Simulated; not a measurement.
Results of a calculation; reference values are marked as such.
Valence configurations of neutral actinium (all share [Rn]). Level of theory: scalar-relativistic Kohn-Sham, PBEsol, spin-polarised, spherical densities, point nucleus; open shells are filled with parallel spins first (spin-orbit coupling, left out, can overturn this in heavy ions) (a radial shooting solver on a logarithmic mesh with Libxc functionals). Energies are relative to 6d1 7s2; eigenvalues in eV for spin up.

valence,E (eV),moment (Bohr magnetons),e(5f),e(6d),e(7p),e(7s)
6d1 7s2,0.000,1,-,-2.462,-,-4.147
6d1 7s1.5 7p0.5,1.143,2,-,-3.038,-1.708,-4.690
7s2 7p1,1.437,1,-,-,-2.128,-5.229
5f1 6d1 7s1,3.704,3,-0.218,-3.291,-,-5.112
5f1 7s1 7p1,4.807,3,-0.132,-,-2.059,-4.938
6d1 7p2,5.244,3,-,-4.284,-2.545,-
5f2 7s1,6.872,3,-0.260,-,-,-5.362
5f2 6d1,8.659,3,-0.329,-3.577,-,-

NIST lists [Rn] 6d1 7s2 as the ground configuration; this level of theory agrees among the configurations tried. The energies are those of spherical high-spin densities, not of single terms. No valid solution was reached for [Rn] 5f1 7s2; [Rn] 5f0.5 6d0.5 7s2.

Run times: 10 timed runs behind this (2 unconverged or failed) lasted 0.37 to 4.2 s of wall time each (median 0.87 s), on one thread (processor not recorded).
